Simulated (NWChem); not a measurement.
System: BNH3F3; SMILES of its parts FB(F)F.N

NWChem input:

```
start job
memory heap 200 mb stack 900 mb global 1100 mb
geometry units angstroms noautoz
  B      0.000000     0.000000     0.240840
  F      0.922182    -0.962213     0.554027
  F     -1.294392    -0.317527     0.554027
  F      0.372209     1.279739     0.554027
  N      0.000000     0.000000    -1.474681
  H     -0.631041     0.717711    -1.832735
  H     -0.306035    -0.905353    -1.832735
  H      0.937076     0.187642    -1.832735
end
basis spherical
  * library 6-31g*
end
dft
  xc scan
  grid xcoarse
  iterations 150
  mulliken
end
task dft gradient
```

Excerpt of the output:

```
             Northwest Computational Chemistry Package (NWChem) 7.3.0
             --------------------------------------------------------

 C3  symmetry detected

                             Geometry "geometry" -> ""
                             -------------------------

 Output coordinates in angstroms (scale by  1.889725989 to convert to a.u.)

  No.       Tag          Charge          X              Y              Z
 ---- ---------------- ---------- -------------- -------------- --------------
    1 B                    5.0000     0.00000000     0.00000000    -0.23269817
    2 F                    9.0000    -0.28290441     1.30239706    -0.54588517
    3 F                    9.0000    -0.98645673    -0.89620094    -0.54588517
    4 F                    9.0000     1.26936114    -0.40619612    -0.54588517
    5 N                    7.0000    -0.00000000     0.00000000     1.48282283
    6 H                    1.0000     0.24275421    -0.92433317     1.84087683
    7 H                    1.0000    -0.92187311     0.25193527     1.84087683
    8 H                    1.0000     0.67911890     0.67239790     1.84087683

 Effective nuclear repulsion energy (a.u.)     190.2456183734

      Symmetry information
      --------------------

 Group name             C3
 Group number              5
 Group order               3
 No. of unique centers     4

                                 NWChem DFT Module
                                 -----------------

 Summary of "ao basis" -> "ao basis" (spherical)
 ------------------------------------------------------------------------------
       Tag                 Description            Shells   Functions and Types
 ---------------- ------------------------------  ------  ---------------------
 B                           6-31g*                  6       14   3s2p1d
 F                           6-31g*                  6       14   3s2p1d
 N                           6-31g*                  6       14   3s2p1d
 H                           6-31g*                  2        2   2s

      Symmetry analysis of basis
      --------------------------

        a          28
        e+         24
        e-         24

  Rotation of axis

            General Information
            -------------------
          SCF calculation type: DFT
          Wavefunction type:  closed shell.
          No. of atoms     :     8
          No. of electrons :    42
           Alpha electrons :    21
            Beta electrons :    21
          Charge           :     0
          Spin multiplicity:     1
          Use of symmetry is: on ; symmetry adaption is: on
          Maximum number of iterations: 150
          AO basis - number of functions:    76
                     number of shells:    36
          Convergence on energy requested:  1.00D-06
          Convergence on density requested:  1.00D-05
          Convergence on gradient requested:  5.00D-04

              XC Information
              --------------
                         SCAN Method XC Functional
                  SCAN metaGGA Exchange Functional  1.000
                        SCAN Correlation Potential  1.000

             Grid Information
             ----------------
          Grid used for XC integration:  xcoarse
          Radial quadrature: Mura-Knowles
          Angular quadrature: Lebedev.
          Tag              B.-S. Rad. Rad. Pts. Rad. Cut. Ang. Pts.
          ---              ---------- --------- --------- ---------
          B                   0.85       21           7.0       194
          F                   0.50       21           8.0       194
          N                   0.65       21           6.0       194
          H                   0.35       21           7.0       194
          Grid pruning is: on
          Number of quadrature shells:    84
          Spatial weights used:  Erf1

      Superposition of Atomic Density Guess
      -------------------------------------

 Sum of atomic energies:        -378.43152042

      Non-variational initial energy
      ------------------------------

 Total energy =    -379.913082
 1-e energy   =    -903.662654
 2-e energy   =     333.503953
 HOMO         =      -0.456054
 LUMO         =       0.113999

      Symmetry analysis of molecular orbitals - initial
      -------------------------------------------------

  Numbering of irreducible representations:

     1 a           2 e+          3 e-

  Orbital symmetries:

     1 a           2 e+          3 e+          4 a           5 a
     6 a           7 e+          8 e+          9 a          10 a
    11 e+         12 e+         13 a          14 e+         15 e+
    16 e+         17 e+         18 a          19 e+         20 e+
    21 a          22 a          23 e+         24 e+         25 a
    26 e+         27 e+         28 a          29 a          30 a
    31 e+

     ---------------------------------------------
      Total Density - Mulliken Population Analysis
     ---------------------------------------------

    Atom       Charge   Shell Charges
 -----------   ------   -------------------------------------------------------
    1 B    5     3.66   2.00  0.44  0.85  0.07  0.14  0.17
    2 F    9     9.56   2.00  0.95  3.48  0.99  2.13  0.01
    3 F    9     9.56   2.00  0.95  3.48  0.99  2.13  0.01
    4 F    9     9.56   2.00  0.95  3.48  0.99  2.13  0.01
    5 N    7     7.99   2.00  0.79  2.52  0.83  1.82  0.02
    6 H    1     0.56   0.41  0.15
    7 H    1     0.56   0.41  0.15
    8 H    1     0.56   0.41  0.15

   convergence    iter        energy       DeltaE   RMS-Dens  Diis-err
 ---------------- ----- ----------------- --------- --------- ---------
 d= 0,ls=0.0,diis     1   -380.9024830238 -5.71D+02  1.74D-02  1.11D+00
 d= 0,ls=0.0,diis     2   -380.8580232823  4.45D-02  8.38D-03  1.98D+00
 d= 0,ls=0.0,diis     3   -381.0144150146 -1.56D-01  9.84D-04  2.25D-02
 d= 0,ls=0.0,diis     4   -381.0158600515 -1.45D-03  4.58D-04  3.69D-03
 d= 0,ls=0.0,diis     5   -381.0162135560 -3.54D-04  1.19D-04  3.27D-04
  Resetting Diis
 d= 0,ls=0.0,diis     6   -381.0162488015 -3.52D-05  1.70D-05  2.04D-06
 d= 0,ls=0.0,diis     7   -381.0162489927 -1.91D-07  7.30D-06  2.63D-07

         Total DFT energy =     -381.016248992730
      One electron energy =     -907.640881797353
           Coulomb energy =      379.952325540652
    Exchange-Corr. energy =      -43.573311109391
 Nuclear repulsion energy =      190.245618373363

 Numeric. integr. density =       42.000813866570

                  Occupations of the irreducible representations
                  ----------------------------------------------

                     irrep           alpha         beta
                     --------     --------     --------
                     a                 9.0          9.0
                     e+               12.0         12.0
                     e-                0.0          0.0

                       DFT Final Molecular Orbital Analysis
                       ------------------------------------

 Vector   19  Occ=2.000000D+00  E=-3.167591D-01  Symmetry=e+
              MO Center= -2.9D-01,  3.1D-01, -4.9D-01, r^2= 2.1D+00
   Bfn.  Coefficient  Atom+Function         Bfn.  Coefficient  Atom+Function
  ----- ------------  ---------------      ----- ------------  ---------------
    19      0.403713  2 F  pz                33     -0.297663  3 F  pz
    23      0.290451  2 F  pz                18      0.265986  2 F  py
    32      0.244102  3 F  py                46      0.225043  4 F  py
    37     -0.214199  3 F  pz                22      0.181460  2 F  py
    36      0.161703  3 F  py                50      0.144675  4 F  py

 Vector   20  Occ=2.000000D+00  E=-3.105167D-01  Symmetry=a
              MO Center=  2.0D-14,  3.3D-14,  1.0D-01, r^2= 2.6D+00
   Bfn.  Coefficient  Atom+Function         Bfn.  Coefficient  Atom+Function
  ----- ------------  ---------------      ----- ------------  ---------------
    61      0.363765  5 N  pz                65      0.314253  5 N  pz
    19      0.307256  2 F  pz                33      0.307256  3 F  pz
    47      0.307256  4 F  pz                62     -0.285286  5 N  s
    23      0.206144  2 F  pz                37      0.206144  3 F  pz
    51      0.206144  4 F  pz                 9      0.153481  1 B  pz

 Vector   21  Occ=2.000000D+00  E=-2.954997D-01  Symmetry=a
              MO Center=  1.1D-14, -2.3D-14, -5.4D-01, r^2= 2.2D+00
   Bfn.  Coefficient  Atom+Function         Bfn.  Coefficient  Atom+Function
  ----- ------------  ---------------      ----- ------------  ---------------
    17      0.389257  2 F  px                46     -0.379354  4 F  py
    32      0.294859  3 F  py                21      0.273206  2 F  px
    31     -0.267803  3 F  px                50     -0.266242  4 F  py
    36      0.206966  3 F  py                35     -0.187938  3 F  px
    45     -0.121454  4 F  px                49     -0.085269  4 F  px

 Vector   22  Occ=0.000000D+00  E= 3.155069D-02  Symmetry=a
              MO Center=  5.8D-16,  8.2D-16,  1.9D+00, r^2= 3.0D+00
   Bfn.  Coefficient  Atom+Function         Bfn.  Coefficient  Atom+Function
  ----- ------------  ---------------      ----- ------------  ---------------
    62      1.563593  5 N  s                 72     -0.831115  6 H  s
    74     -0.831115  7 H  s                 76     -0.831115  8 H  s
    65      0.356715  5 N  pz                58      0.252235  5 N  s
    61      0.207062  5 N  pz                 6     -0.166737  1 B  s
    57     -0.122620  5 N  s                 71     -0.101597  6 H  s

 Vector   23  Occ=0.000000D+00  E= 1.034290D-01  Symmetry=e+
              MO Center= -4.1D-01,  3.0D-01,  1.9D+00, r^2= 2.5D+00
   Bfn.  Coefficient  Atom+Function         Bfn.  Coefficient  Atom+Function
  ----- ------------  ---------------      ----- ------------  ---------------
    74      1.477173  7 H  s                 76     -0.971712  8 H  s
    63      0.949018  5 N  px                72     -0.505461  6 H  s
    59      0.451133  5 N  px                73      0.198196  7 H  s
    75     -0.131027  8 H  s                 64     -0.082559  5 N  py
    71     -0.067169  6 H  s                  3      0.045039  1 B  px

 Vector   24  Occ=0.000000D+00  E= 1.034290D-01  Symmetry=e+
              MO Center=  4.1D-01, -3.0D-01,  1.9D+00, r^2= 2.5D+00
   Bfn.  Coefficient  Atom+Function         Bfn.  Coefficient  Atom+Function
  ----- ------------  ---------------      ----- ------------  ---------------
    72      1.413864  6 H  s                 76     -1.144674  8 H  s
    64      0.949018  5 N  py                60      0.451133  5 N  py
    74     -0.269190  7 H  s                 71      0.190077  6 H  s
    75     -0.153208  8 H  s                 63      0.082559  5 N  px
     4      0.045039  1 B  py                59      0.039799  5 N  px

     ---------------------------------------------
      Total Density - Mulliken Population Analysis
     ---------------------------------------------

    Atom       Charge   Shell Charges
 -----------   ------   -------------------------------------------------------
    1 B    5     4.15   2.00  0.47  1.28 -0.08  0.27  0.21
    2 F    9     9.36   2.00  0.92  3.32  1.02  2.09  0.01
    3 F    9     9.36   2.00  0.92  3.32  1.02  2.09  0.01
    4 F    9     9.36   2.00  0.92  3.32  1.02  2.09  0.01
    5 N    7     7.94   2.00  0.79  2.53  0.91  1.69  0.03
    6 H    1     0.61   0.49  0.12
    7 H    1     0.61   0.49  0.12
    8 H    1     0.61   0.49  0.12

     -------------------------------------------
      Total Density - Lowdin Population Analysis
     -------------------------------------------

    Atom       Charge   Shell Charges
 -----------   ------   -------------------------------------------------------
    1 B    5     5.17   1.97  0.37  1.20  0.27  0.79  0.57
    2 F    9     9.10   1.99  0.90  3.19  0.80  2.19  0.02
    3 F    9     9.10   1.99  0.90  3.19  0.80  2.19  0.02
    4 F    9     9.10   1.99  0.90  3.19  0.80  2.19  0.02
    5 N    7     7.37   1.99  0.72  2.36  0.55  1.71  0.05
    6 H    1     0.72   0.46  0.25
    7 H    1     0.72   0.46  0.25
    8 H    1     0.72   0.46  0.25

     Multipole analysis of the density
     ---------------------------------

     L   x y z        total         alpha         beta         nuclear
     -   - - -        -----         -----         ----         -------
     0   0 0 0     -0.000000    -21.000000    -21.000000     42.000000

     1   1 0 0     -0.000000     -0.000000     -0.000000     -0.000000
     1   0 1 0     -0.000000      0.000000      0.000000     -0.000000
     1   0 0 1      2.329803      1.164901      1.164901      0.000000

     2   2 0 0    -20.758442    -55.641868    -55.641868     90.525293
     2   1 1 0     -0.000000     -0.000000     -0.000000      0.000000
     2   1 0 1     -0.000000     -0.000000     -0.000000      0.000000
     2   0 2 0    -20.758442    -55.641868    -55.641868     90.525293
     2   0 1 1     -0.000000     -0.000000     -0.000000      0.000000
     2   0 0 2    -13.753456    -67.360409    -67.360409    120.967362

            General Information
            -------------------
          SCF calculation type: DFT
          Wavefunction type:  closed shell.
          No. of atoms     :     8
          No. of electrons :    42
           Alpha electrons :    21
            Beta electrons :    21
          Charge           :     0
          Spin multiplicity:     1
          Use of symmetry is: on ; symmetry adaption is: on
          Maximum number of iterations: 150
          AO basis - number of functions:    76
                     number of shells:    36
          Convergence on energy requested:  1.00D-06
          Convergence on density requested:  1.00D-05
          Convergence on gradient requested:  5.00D-04

              XC Information
              --------------
                         SCAN Method XC Functional
                  SCAN metaGGA Exchange Functional  1.000
                        SCAN Correlation Potential  1.000

             Grid Information
             ----------------
          Grid used for XC integration:  xcoarse
          Radial quadrature: Mura-Knowles
          Angular quadrature: Lebedev.
          Tag              B.-S. Rad. Rad. Pts. Rad. Cut. Ang. Pts.
          ---              ---------- --------- --------- ---------
          B                   0.85       21           7.0       194
          F                   0.50       21           8.0       194
          N                   0.65       21           6.0       194
          H                   0.35       21           7.0       194
          Grid pruning is: on
          Number of quadrature shells:    84
          Spatial weights used:  Erf1

          Convergence Information
          -----------------------
          Convergence aids based upon iterative change in
          total energy or number of iterations.
          Levelshifting, if invoked, occurs when the
          HOMO/LUMO gap drops below (HL_TOL):  1.00D-02
          DIIS, if invoked, will attempt to extrapolate
          using up to (NFOCK): 10 stored Fock matrices.

[...]

                         DFT ENERGY GRADIENTS

    atom               coordinates                        gradient
                 x          y          z           x          y          z
   1 B       0.000000   0.000000  -0.439736   -0.000000   0.000000  -0.004507
   2 F      -0.534612   2.461174  -1.031573    0.001103  -0.004261  -0.000165
   3 F      -1.864133  -1.693574  -1.031573    0.003139   0.003086  -0.000165
   4 F       2.398745  -0.767599  -1.031573   -0.004242   0.001175  -0.000165
   5 N      -0.000000   0.000000   2.802129   -0.000000  -0.000000   0.004972
   6 H       0.458739  -1.746736   3.478753   -0.000291   0.001242   0.000010
   7 H      -1.742088   0.476089   3.478753    0.001221  -0.000369   0.000010
   8 H       1.283349   1.270648   3.478753   -0.000930  -0.000873   0.000010
```

Level: SCAN/6-31G* (spherical d). Coordinates come from a B3LYP/6-31G* (spherical d) optimisation.
